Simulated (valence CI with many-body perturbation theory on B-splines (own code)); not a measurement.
# Questions on Mc XII

Level of theory: configuration interaction combined with many-body perturbation theory (CI+MBPT): four valence electrons over a frozen Dirac-Fock core [Rn] 5f14, a basis of 9 s, 9 p, 10 d, 8 f, 5 g, 3 h, 1 i functions for each j, with the one-electron correlation potential Σ1, the two-electron term Σ2, the three-electron term Σ3, Breit, model QED; selected CI, second order for the rest, scaled by the run's own slope (own B-spline code, finite nucleus).

No measured levels were compared; by estimate terms of the open shell hold to 2 to 4 % of their energy, and close levels can change places. Core correlation moves these levels by up to 16000 cm⁻¹, and in measured spectra 5 to 20 % of such shifts remained as error; rates that hang on mixing are uncertain with them. The start configuration was taken from a lighter ion of the sequence.

Levels are named by their leading jj configuration (3d3/2^4 stands for four electrons in 3d with j = 3/2), which in mixed levels can hold well under half, so a name can repeat and another be missing.

Rates and lifetimes use the calculated energies. Strong lines usually hold to 10 to 20 %, long lifetimes can be off by a factor of two.

(1) What is the ground level?

(2) Name the longest-lived excited levels whose lifetime is computed, and their main decay.

(3) What is the ionisation energy?

(4) How well does LS coupling describe the low levels?

(5) Among levels below 42.084 eV, which E1 lines absorb most strongly from the ground level?

(6) Where does the other parity begin?

Answers

(1) (6d3/2^4) J=0, composition 58 % 6d4 3P + 29 % 6d4 5D + 12 % 6d4 1S.

(2) (6d3/2^3 6d5/2) J=3 at 7.782 eV lives 490 ms, mostly by M1 to (6d3/2^3 6d5/2) J=2; (6d3/2^2 6d5/2^2) J=6 at 13.975 eV lives 411 ms, mostly by E2 to (6d3/2^3 6d5/2) J=4; (6d3/2^3 6d5/2) J=2 at 7.243 eV lives 13.9 ms, mostly by M1 to (6d3/2^3 6d5/2) J=1. The lifetime of (6d3/2^3 6d5/2) J=4 is too uncertain to give, and may be longer.

(3) 182.98 eV.

(4) Among the lowest 20 levels the leading LS term, summed over configurations, holds 47 % on average. For single configurations the figures are 47 % in LS and 94 % in jj coupling. Terms mix most in the J = 3 level at 7.782 eV, where the leading one holds 29 %.

(5) to (6d3/2^3 7p1/2) J=1 at 29.55 nm, f = 0.715.

(6) At (6d3/2^3 7p1/2) J=2, 40.691 eV.

Run time: the run behind this took 5.6 min on one thread of Intel Xeon at 2.3 GHz. The host was shared with other jobs, which can slow a run.
